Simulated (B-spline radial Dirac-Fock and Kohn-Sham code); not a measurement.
Energy-loss ionisation edge O3 of Sg

System: the Sg atom in the configuration [Rn] 5f14 6d4 7s2 (predicted ground configuration). The computed values come from an atomic code on a B-spline grid: the first Born approximation with generalised oscillator strengths from a Dirac-Hartree-Slater potential (longitudinal and transverse terms; continuum final states only, so no white lines or fine structure). The edge is taken at 351.3 eV (orbital energy of the model).

Partial cross sections σ(β, Δ) in barn, integrated over a window Δ above the edge and up to the collection semi-angle β, for parallel illumination:

```csv
E₀ (kV),β (mrad),Δ = 25 eV,Δ = 50 eV,Δ = 100 eV,Δ = 200 eV,Δ = 300 eV
60,20,784,1440,2440,3710,4470
60,100,1700,3310,6320,10900,13300
80,50,1230,2340,4230,6740,8020
100,5,265,485,811,1210,1430
100,100,1200,2340,4490,7870,9690
120,5,268,491,825,1240,1470
120,10,430,794,1350,2060,2480
200,5,?,?,?,?,?
200,10,398,736,1260,1930,2350
200,20,581,1080,1880,2900,3500
300,5,272,504,858,1320,1610
300,10,387,716,1230,1890,2300
300,50,658,1280,2430,4230,5210
300,100,660,1290,2450,4300,5320
```

Problem. Give the row for 200 kV and 5 mrad.

Solution. 269 b for 25 eV, 497 b for 50 eV, 843 b for 100 eV, 1290 b for 200 eV, 1550 b for 300 eV.
